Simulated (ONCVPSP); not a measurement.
# Configuration tests for radium (Ra) (ONCV)

- Element: Ra
- Generator: ONCVPSP 4.0.1
- Type: optimised norm-conserving Vanderbilt (ONCV)
- Functional: PBEsol
- Relativity: scalar-relativistic
- Frozen core: [Xe] 4f14 5d10
- Valence charge: 10
- Reference configuration: 6s2 6p6 7s1.5 7p0.5
- Partial waves: 6s+7s: rc 2.90 bohr, ncon 4, nbas 7, qcut 3.6 1/bohr, 2 projectors; 6p+7p: rc 4.00 bohr, ncon 4, nbas 7, qcut 3.9 1/bohr, 2 projectors; d scattering state at 0.11 Ha: rc 3.85 bohr, ncon 4, nbas 8, qcut 2.5 1/bohr, 2 projectors, debl 1.6 Ha
- Local potential: polynomial inside 2.75 bohr (lpopt 5, dvloc0 3 Ha)
- Core correction: Teter function, fcfact 2, rcfact 1.15

In the d channel the program set the typed energies aside and used 0.050, 1.650 Ha.

Energies are relative to the spin-unpolarised reference configuration 6s2 6p6 7s1.5 7p0.5; without spin polarisation the order of configurations can differ from experiment.

```json
{"valence configuration": "6s2 6p6 7s1 7p0", "charge": "+1", "ΔE all-electron (eV)": "4.300", "error AE − PS (meV)": "-1.0"}
{"valence configuration": "6s2 6p6 7s1.5 7p0", "charge": "+0.5", "ΔE all-electron (eV)": "1.012", "error AE − PS (meV)": "-0.4"}
```

(1) What are ΔE and the potential's error for 6s2 6p6 7s2 7p0?

(2) What are ΔE and the potential's error for 6s2 6p6 7s0 7p0?

Levels in the configuration 6s2 6p6 7s1.5 7p0:

```
level  all-electron (eV)  pseudo (eV)
   6s            -37.750      -37.751
   6p            -19.300      -19.302
   7s             -5.454       -5.454
```

Results:

(1) ΔE = -1.172 eV all-electron; the error (AE − PS) is -0.2 meV.

(2) ΔE = 14.375 eV all-electron; the error (AE − PS) is -2.5 meV.

Time and hardware: the ONCVPSP run behind this needed 8.3 s of wall time on one thread (processor not recorded).
